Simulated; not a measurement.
All-electron atom: the potassium ion K+ in [Ar]. Method: scalar-relativistic Kohn-Sham, BLYP, spin-polarised, spherical densities, point nucleus; computed with a radial shooting solver on a logarithmic mesh with Libxc functionals.

X-ray form factor f0, the Fourier transform of the density (f0(0) = 18):

| sin(theta)/lambda (1/angstrom) | f0 (electrons) |
|---|---|
| 0.05 | 17.647 |
| 0.1 | 16.674 |
| 0.15 | 15.296 |
| 0.2 | 13.766 |
| 0.25 | 12.291 |
| 0.3 | 10.995 |
| 0.4 | 9.077 |
| 0.5 | 7.895 |
| 0.6 | 7.120 |
| 0.8 | 5.947 |
| 1 | 4.848 |
| 1.25 | 3.630 |
| 1.5 | 2.725 |
| 2 | 1.754 |

Timing: the calculation behind this took 0.1 s on one thread (processor not recorded).
